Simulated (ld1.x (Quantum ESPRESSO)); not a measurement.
**Building the ultrasoft potential for Ce (Z = 58) (PBE, fully relativistic).**

```json
{"Element": "cerium (Ce)", "Generator": "ld1.x (Quantum ESPRESSO) 7.5", "Type": "ultrasoft", "Functional": "PBE", "Relativity": "fully relativistic", "Frozen core": "[Kr] 4d10 5s2", "Valence charge": "10", "Reference configuration": "4f0 5p6 5d2 6s2 6p0", "Partial waves": "6s (bound): rcut 3.30, rcutus 4.20 bohr; 6s channel at 2.15 Ry: rcut 3.30, rcutus 4.20 bohr; 5p (bound): rcut 2.65, rcutus 3.50 bohr; 6p (bound, empty): rcut 2.65, rcutus 3.50 bohr; 5d (bound): rcut 2.45, rcutus 2.95 bohr; 5d channel at 4.4 Ry: rcut 2.45, rcutus 2.95 bohr; 4f (bound, empty): rcut 1.50, rcutus 1.85 bohr; 4f channel at 0.35 Ry: rcut 1.50, rcutus 1.85 bohr", "Local potential": "all-electron potential smoothed inside 3.45 bohr (lloc = -1)", "Core correction": "Bessel-smoothed model core inside 1.40 bohr", "Augmentation charge": "built from norm-conserving waves at rcut, not smoothed further"}
```

Open shells are filled in proportion to 2j + 1 (rel_dist='average').

All-electron outer shells of the reference configuration (PBE, scalar-relativistic, ld1.x):

| shell | level (eV) | outermost node (bohr) | outermost maximum (bohr) |
| --- | --- | --- | --- |
| 4d | -118.11 | 0.31 | 0.65 |
| 5s | -43.89 | 0.75 | 1.35 |
| 5p | -25.79 | 0.80 | 1.51 |
| 4f | -11.41 | – | 0.69 |
| 5d | -4.07 | 0.91 | 2.04 |
| 6s | -3.99 | 1.77 | 3.59 |
| 6p | -1.39 | 2.08 | 4.66 |

(1) Does this generation succeed?

Answers

(1) No. ld1.x (Quantum ESPRESSO) 7.5 stopped with "chargeps: negative rho": the pseudo-density turned negative during the self-consistent test, most likely because a state had been found with a wrong node count and its wave set to zero before. Before that it printed "Warning: n=2, l=1 expected 0 nodes, found 1".

Time and hardware: the run behind this lasted 2.2 s of wall time on one thread (processor not recorded).
